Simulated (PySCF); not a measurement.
Isomers of C2H8O2SSi2, one GFN2-xTB conformer each. Single-point energies are computed at PBE0/pcSseg-1 (PySCF, gas phase, no added dispersion term), electronic only.

```csv
SMILES,GFN2-xTB relative energy (kcal/mol)
[SiH3]O[C@H]1CO[SiH2]S1,0.0
O[SiH](O)S[SiH]1CC1,32.4
```

Conformers: `[SiH3:1][O:2][C@H:3]1[CH2:4][O:5][SiH2:6][S:7]1` with Si1–O2–C3–C4 180°, O2–C3–C4–O5 164°, C3–C4–O5–Si6 -36°, C4–O5–Si6–S7 14°, O5–Si6–S7–C3 9°; `[OH:1][SiH:2]([OH:3])[S:4][SiH:5]1[CH2:6][CH2:7]1` with H–O1–Si2–O3 162°, O1–Si2–O3–H -28°, O1–Si2–S4–Si5 153°, Si2–S4–Si5–C6 -162°.

Problem. What does PBE0/pcSseg-1 give for the same structures?

Solution. 
```csv
SMILES,PBE0/pcSseg-1 E (Eh),PBE0/pcSseg-1 (kcal/mol),GFN2-xTB (kcal/mol),point group
O[SiH](O)S[SiH]1CC1,-1208.06123,0.0,32.4,C1
[SiH3]O[C@H]1CO[SiH2]S1,-1208.00957,32.4,0.0,C1
```

GFN2-xTB puts [SiH3]O[C@H]1CO[SiH2]S1 lowest instead. As drawn, the lower has a three-membered ring, an O–H bond and an Si–C bond, which the higher lacks.

Problem. Which frontier levels, dipoles and rotational constants go with these structures?

Solution. 
```
                 SMILES  HOMO (eV, PBE0/pcSseg-1)  LUMO (eV)  dipole (D)       A, B, C (MHz)
    O[SiH](O)S[SiH]1CC1                     -6.62       0.20        1.01  3348, 801.4, 716.9
[SiH3]O[C@H]1CO[SiH2]S1                     -7.04      -0.22        0.62  3711, 880.0, 737.2
```

Of two timed runs behind this (PBE0/pcSseg-1 NMR shielding; inputs of 15 atoms), the shorter needed 25 s of wall time and the longer 30 s, on one thread of Arm Neoverse V1. The hosts were shared with other jobs, which can slow a run.
